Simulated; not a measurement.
Consider the atomization: `C[SiH2][AlH][OH]` → Al• + C• + 7 H• + O• + Si•.

Calculated with an electronic-structure code (gas phase, PBE0-D4/def2-TZVP geometries, no zero-point term in ΔE). CBS: MP2 limit from def2 TZ/QZ plus the TZ coupled-cluster correction, frozen cores. This one scheme is used for every species, atoms too. DFT in def2-TZVPP. HSE06 is defined as in plane-wave codes. No spin–orbit coupling; open shells (•) take unrestricted orbitals. Spin–orbit coupling would lower the free atoms: a little for Al, C, O, Si. Each species was taken in one conformer, which may not be the lowest.

| level | ΔE (kcal/mol) | difference from CCSD(T)/CBS |
| --- | --- | --- |
| B97M-V | 885.8 | 2.4 |
| HSE06-D4 | 872.5 | -10.9 |
| ωB97X-V | 884.1 | 0.7 |
| ωB97M-V | 880.9 | -2.5 |
| BHLYP | 855.0 | -28.4 |
| HF/def2-TZVPP | 659.7 | -223.7 |
| SCS-MP2/def2-TZVPP | 867.9 | -15.5 |
| CCSD(T)/def2-TZVPP | 861.0 | -22.4 |
| HF/CBS(def2) | 661.4 | -222.0 |
| MP2/CBS(def2) | 888.2 | 4.8 |
| CCSD(T)/CBS | 883.4 | 0 |

Largest T1 diagnostic among the species: 0.018.

The D4 term adds +7.4 kcal/mol with B3LYP and +3.9 kcal/mol with PBE0; it sums over pairs of atoms, weighted by their polarisabilities, and B3LYP, whose exchange is more repulsive, gets the larger term. At CCSD(T), def2-SVP lies −54.9 kcal/mol from the extrapolated value and def2-TZVPP −22.4 kcal/mol: correlation converges slowly with the basis, and small sets miss more of it in the bonded molecule than in its fragments.

B3LYP here is the variant with VWN-RPA as its local correlation; programs differ in this.

For atomizations the MP2-based limit and the directly extrapolated one differ by several kJ/mol either way, and by 10 to 25 for some Ge, Se and Sn compounds, so smaller differences from it don't rank the levels.

Wall times of runs on species here (11 atoms): PBE0-D4/def2-TZVPP single point, 3.2 s; CCSD(T)/def2-SVP single point, 3.5 s; wB97X-V/def2-TZVPP single point, 8.5 s; wB97M-V/def2-TZVPP single point, 11 s; PBE0-D4/def2-TZVP vibrational analysis, 2.4 min; CCSD(T)/def2-TZVPP single point, 3.8 min. They ran on 2 threads of Intel Xeon Platinum 8488C. The hosts were shared, so the times are rough. The program was a development build.
